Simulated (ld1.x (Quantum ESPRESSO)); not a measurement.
## How hard is this iron TM potential?

- Element: Fe (Z = 26)
- Generator: ld1.x (Quantum ESPRESSO) 7.5
- Type: norm-conserving Troullier–Martins (Kleinman–Bylander form)
- Functional: PBEsol
- Relativity: scalar-relativistic
- Frozen core: [Ne]
- Valence charge: 16
- Reference configuration: 3s2 3p6 3d6 4s2 4p0
- Partial waves: 3s (bound): rc 0.80 bohr; 3p (bound): rc 1.35 bohr; 3d (bound): rc 1.60 bohr
- Local potential: the d channel
- Core correction: none

Occupied shells without a wave of their own: 4s. They enter only through the test configuration that unscreens the potential.

The pseudo-atom Hamiltonian at the reference potential is diagonalised in spherical Bessel functions j_l(qr) that vanish at 20 bohr, with q² up to the cutoff. All-electron valence levels (Ry): 3s -6.8917, 4s -0.3903, 3p -4.4043, 4p -0.0955, 3d -0.5534.

Problem. How do the lowest levels (Ry) of each channel move with the cutoff, and are there ghosts?

Solution.

| cutoff (Ry) | s #1 | s #2 | p #1 | p #2 | p #3 | d #1 | d #2 | f #1 | f #2 | Σ f·Δε (mRy) |
| --- | --- | --- | --- | --- | --- | --- | --- | --- | --- | --- |
| 8 | -5.8577 | -0.2966 | -1.4291 | -0.0108 | 0.0774 | 0.0592 | 0.1385 | 0.1117 | 0.2372 | 23735.6 |
| 15 | -6.3729 | -0.3485 | -2.8690 | -0.0479 | 0.0594 | 0.0588 | 0.1363 | 0.1117 | 0.2372 | 13959.6 |
| 25 | -6.4060 | -0.3600 | -3.9067 | -0.0712 | 0.0529 | 0.0575 | 0.1300 | 0.1117 | 0.2372 | 7636.4 |
| 35 | -6.4815 | -0.3610 | -4.2692 | -0.0796 | 0.0510 | 0.0439 | 0.0901 | 0.1117 | 0.2372 | 5226.6 |
| 50 | -6.6878 | -0.3613 | -4.3863 | -0.0840 | 0.0501 | -0.3095 | 0.0628 | 0.1117 | 0.2372 | 1990.6 |
| 70 | -6.8299 | -0.3634 | -4.4035 | -0.0856 | 0.0497 | -0.5182 | 0.0620 | 0.1117 | 0.2372 | 346.6 |
| 100 | -6.8643 | -0.3652 | -4.4039 | -0.0858 | 0.0497 | -0.5526 | 0.0619 | 0.1117 | 0.2372 | 65.4 |
| 140 | -6.8712 | -0.3657 | -4.4042 | -0.0858 | 0.0497 | -0.5531 | 0.0619 | 0.1117 | 0.2372 | 45.8 |
| 180 | -6.8850 | -0.3668 | -4.4043 | -0.0858 | 0.0497 | -0.5533 | 0.0619 | 0.1117 | 0.2372 | 14.8 |
| 260 | -6.8908 | -0.3672 | -4.4043 | -0.0858 | 0.0497 | -0.5533 | 0.0619 | 0.1117 | 0.2372 | 2.1 |
| 400 | -6.8917 | -0.3673 | -4.4043 | -0.0858 | 0.0497 | -0.5533 | 0.0619 | 0.1117 | 0.2372 | 0.0 |

Result: no extra level below or beside the all-electron valence levels (s, p, d, f tested); 10 mRy is reached at 200 Ry and 1 mRy at over 300 Ry.

The potential misses its own reference levels by up to 0.3 eV. Its largest configuration-test error is +1667 meV.

Run time: the calculation behind this took 3 s on one thread (processor not recorded).
